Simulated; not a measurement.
Reaction (substitution at a C–O bond): `C[O][Zn][O]C` + `OC(F)[TeH]` → `COC(F)[TeH]` + `C[O][Zn][OH]`

Isolated molecules relaxed with PBE0-D4/def2-TZVP; ΔE leaves out vibrations. CBS: MP2 limit from def2 TZ/QZ plus the TZ coupled-cluster correction, frozen cores. Elements past krypton have def2 core potentials. For Te outer-core shells are correlated without core-valence functions, which leaves a few kJ/mol of doubt a bond. Scalar relativity is left out up to krypton. Each species was taken in one conformer, which may not be the lowest.

```json
{"species": "`C[O][Zn][O]C`", "CCSD(T)/CBS(def2) energy (Eh)": "-2008.43989"}
{"species": "`OC(F)[TeH]`", "CCSD(T)/CBS(def2) energy (Eh)": "-482.52376"}
{"species": "`COC(F)[TeH]`", "CCSD(T)/CBS(def2) energy (Eh)": "-521.76601"}
{"species": "`C[O][Zn][OH]`", "CCSD(T)/CBS(def2) energy (Eh)": "-1969.20515"}
```

Problem. Work out ΔE.

Solution. ΔE = (-521.76601) + (-1969.20515) − (-2008.43989) − (-482.52376) = -0.00751 Eh = -0.20 eV.

Largest T1 diagnostic among the species: 0.017.

Leaving LDA and LC-ωPBE aside and taking each functional with its dispersion term where it has one, the values, not all of them listed here, spread over 0.06 eV, from ωB97M-V to PBE-D4. LDA lies −0.03 eV from PBE without D4. In def2-TZVPP, CCSD(T) changes the Hartree–Fock value by −0.06 eV (the triples alone add −0.00 eV) and MP2 by −0.09 eV.

Wall-clock times of runs on species here (7 to 11 atoms): PBE-D4/def2-TZVPP single point (4 runs), 1.8 to 2.7 s each; CCSD(T)/def2-TZVPP single point (2 runs), 77 s to 4.4 min each. They ran on 2 to 4 threads of various AMD EPYC and Arm Neoverse processors (where recorded). Some hosts were shared with other jobs. The program was a development build.
